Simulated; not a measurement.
`C=C[NH][GeH2][F]` and `C=CN[SiH3]` differ in one atom or group.

PBE0-D4/def2-TZVP geometries, multiplicity 1. Each molecule was computed in one conformer, which needn't be the lowest.

Scalar relativity is left out up to krypton.

```
                                          property  `C=C[NH][GeH2][F]`
              HOMO–LUMO gap (PBE0/def2-TZVPP) / eV                6.64
             HOMO–LUMO gap (B3LYP/def2-TZVPP) / eV                6.17
                LUMO energy (PBE0/def2-TZVPP) / eV                0.31
size of the dipole moment (ωB97M-V/def2-TZVPP) / D                2.03
                 HOMO energy (PBE/def2-TZVPP) / eV               -5.23
             LUMO energy (ωB97M-V/def2-TZVPP) / eV                2.18
```

(1) What does the change do to each property? (Best estimate.)

## Answers

(1) Computed: 
| property | `C=CN[SiH3]` | shift |
| --- | --- | --- |
| HOMO–LUMO gap (PBE0/def2-TZVPP) / eV | 6.47 | -0.17 |
| HOMO–LUMO gap (B3LYP/def2-TZVPP) / eV | 6.03 | -0.14 |
| LUMO energy (PBE0/def2-TZVPP) / eV | 0.32 | 0.01 |
| size of the dipole moment (ωB97M-V/def2-TZVPP) / D | 0.75 | -1.28 |
| HOMO energy (PBE/def2-TZVPP) / eV | -5.05 | 0.18 |
| LUMO energy (ωB97M-V/def2-TZVPP) / eV | 1.93 | -0.25 |

Dipoles are sizes alone; their direction can turn.

B3LYP here is the variant with VWN-RPA as its local correlation; programs differ in this.

Positive LUMOs are unbound, so they and the gaps depend on the basis.

Wall times of runs on species here (11 atoms): PBE0-D4/def2-TZVPP single point (2 runs), 3.6 to 3.7 s each on 2 to 4 threads; PBE0-D4/def2-TZVP vibrational analysis, 86 s on one NVIDIA H100 GPU, with 2 threads. They ran on AMD EPYC 7R13 or Arm Neoverse V1. The hosts and some GPUs were shared, so the times are rough. The program was a development build.
